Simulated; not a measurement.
Isolated molecules relaxed with PBE0-D4/def2-TZVP; ΔE leaves out vibrations. CCSD(T)/CBS is the MP2 limit (def2-TZVPP, def2-QZVPP) plus CCSD(T) − MP2 in def2-TZVPP, frozen cores. Functionals use def2-TZVPP. HSE06 is defined as in plane-wave codes. One conformer a species, not always the lowest.

Reaction (redistribution): `C[Si](O)(F)[SiH3]` + `Cl[SiH]1CN1` → `C[Si](O)([SiH3])Cl` + `F[SiH]1CN1`

`C[Si](O)(F)[SiH3]`:

Z-matrix (Å, degrees):
```
C
Si 1 1.857
H 1 1.093 2 110.9
H 1 1.093 2 110.8 3 -120.2
H 1 1.094 2 110.8 3 120.3
O 2 1.640 1 112.1 3 -60.6
F 2 1.608 1 106.2 3 -179.6
Si 2 2.342 1 115.1 3 60.4
H 6 0.959 2 118.9 1 -48.9
H 8 1.488 2 109.9 1 -60.2
H 8 1.486 2 110.9 1 179.1
H 8 1.489 2 109.8 1 58.7
```

`Cl[SiH]1CN1`:

Cartesian coordinates in Å:
```
Cl -1.084 -2.305 -0.156
Si -0.866 -0.273 -0.224
C 0.514 0.478 0.694
N 0.546 0.446 -0.812
H -2.168 0.322 -0.565
H 0.519 1.477 1.122
H 1.180 -0.212 1.212
H 1.359 0.067 -1.271
```

`C[Si](O)([SiH3])Cl`:

Cartesian coordinates in Å:
```
C 1.185 0.410 1.210
Si 0.152 0.441 -0.334
O -0.835 1.753 -0.397
Si -1.221 -1.429 -0.632
Cl 1.482 0.512 -1.928
H 1.825 -0.475 1.226
H 1.828 1.292 1.263
H 0.545 0.393 2.096
H -0.434 2.624 -0.424
H -2.212 -1.529 0.473
H -0.377 -2.654 -0.624
H -1.938 -1.337 -1.930
```

`F[SiH]1CN1`:

Cartesian coordinates in Å:
```
F 1.552 0.160 1.549
Si 0.773 0.525 0.208
C -0.308 -0.727 -0.547
N -0.898 0.497 0.112
H 1.528 1.613 -0.432
H -0.535 -0.827 -1.606
H -0.414 -1.666 -0.002
H -1.698 0.424 0.717
```

| level | ΔE (kJ/mol) |
| --- | --- |
| LDA (SPW92) | 3.7 |
| HSE06-D4 | 2.7 |
| r2SCAN | 4.1 |
| r2SCAN0 | 3.3 |
| CAM-B3LYP | 3.8 |
| HF/def2-SVP | 3.3 |
| CCSD(T)/def2-SVP | 4.6 |
| SCS-MP2/def2-QZVPP | 1.7 |

**Question.** What does CCSD(T)/CBS give? (An estimate is asked.)

**Answer.** The calculation gave: +2.8 kJ/mol. The listed levels differ from it by 0.9, -0.1, 1.3, 0.5, 1.0, 0.5, 1.8, -1.1 kJ/mol.

**Question.** What do rigid-rotor, harmonic-oscillator terms from PBE0-D4/def2-TZVP frequencies (298.15 K, 1 bar) make of the CCSD(T)/CBS value? (Estimate.)

**Answer.** The calculation gave: ΔZPE = -0.1 kJ/mol, ΔH = +3.0 kJ/mol, ΔS = 1 J/(mol·K), ΔG = +2.9 kJ/mol.

Largest T1 diagnostic among the species: 0.012.

Leaving LDA and LC-ωPBE aside and taking each functional with its dispersion term where it has one, the values, not all of them listed here, spread over 2.5 kJ/mol, from BHLYP-D4 to r2SCAN-D4.

CCSD(T)/CBS has its own doubt, a few kJ/mol and more with outer-core shells, so smaller differences from it don't rank the levels.

Wall times of runs on species here (8 to 12 atoms): LC-wPBE/def2-TZVPP single point (3 runs), 2 to 3.4 s each; BHLYP-D4/def2-TZVPP single point (4 runs), 2.1 to 4.9 s each; CCSD(T)/def2-SVP single point (4 runs), 1.9 to 6.5 s each; MP2/def2-QZVPP single point (4 runs), 13 to 30 s each; PBE0-D4/def2-TZVP relaxation (4 runs), 24 to 51 s each; PBE0-D4/def2-TZVP vibrational analysis (4 runs), 79 s to 3.6 min each. They ran on 2 to 4 threads of various Arm Neoverse and Intel Xeon processors. The hosts were shared, so the times are rough. The program was a development build.
